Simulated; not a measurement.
Species: Tc III. Configuration: [Kr] 4d5.

Method: Dirac Kohn-Sham, LDA (Slater exchange, Perdew-Wang correlation), spin-unpolarised, spherical densities, point nucleus; open shells are shared between the two j in proportion to 2j + 1; computed with a radial shooting solver on a logarithmic mesh with Libxc functionals.

Energy parts (eV):
part                       energy
total                 -116493.794
kinetic                120975.522
electron-nucleus      -280959.786
Hartree                 46855.483
exchange-correlation    -3365.013

Orbitals (lengths in bohr, moments of r in powers of bohr; <r^-3> diverges for s and p1/2; r(max) is where P^2 peaks; r(90%) holds 90 % of the orbital's charge):
orbital  occ.  eigenvalue (eV)  r(90%)  <r^-3>      <r>   r(max)  small-component weight
1s1/2       2        -20846.45  0.0615       -  0.03432  0.02230                2.46e-02
2s1/2       2        -2988.247   0.231       -   0.1494   0.1264                5.06e-03
2p1/2       2        -2758.680   0.208       -   0.1272  0.09815                5.08e-03
2p3/2       4        -2640.618   0.214    2591   0.1318   0.1021                4.90e-03
3s1/2       2        -533.4429   0.615       -   0.4160   0.3730                1.36e-03
3p1/2       2        -445.1487   0.619       -   0.4096   0.3596                1.31e-03
3p3/2       4        -425.3904   0.635   439.5   0.4202   0.3691                1.27e-03
3d3/2       4        -268.5632   0.634   64.97   0.3973   0.3093                1.15e-03
3d5/2       6        -264.7613   0.639   61.79   0.4008   0.3120                1.14e-03
4s1/2       2         -89.6857    1.54       -    1.057   0.9478                3.23e-04
4p1/2       2         -63.7666    1.70       -    1.150    1.004                2.74e-04
4p3/2       4         -60.7694    1.75   66.71    1.180    1.029                2.62e-04
4d3/2       2         -22.9210    2.54   5.465    1.612    1.259                1.47e-04
4d5/2       3         -22.6103    2.57   5.155    1.627    1.271                1.44e-04

The highest occupied level is 4d5/2 at -22.610 eV. Summed over all electrons, <r^2> = 31.34 bohr^2, which gives a Langevin (diamagnetic) susceptibility term of -24.8 x 10^-6 cm^3/mol. The density falls to 0.001 e/bohr^3 at r = 3.55 bohr.

Run time: the calculation behind this took 0.11 s (wall time) on one thread (processor not recorded).
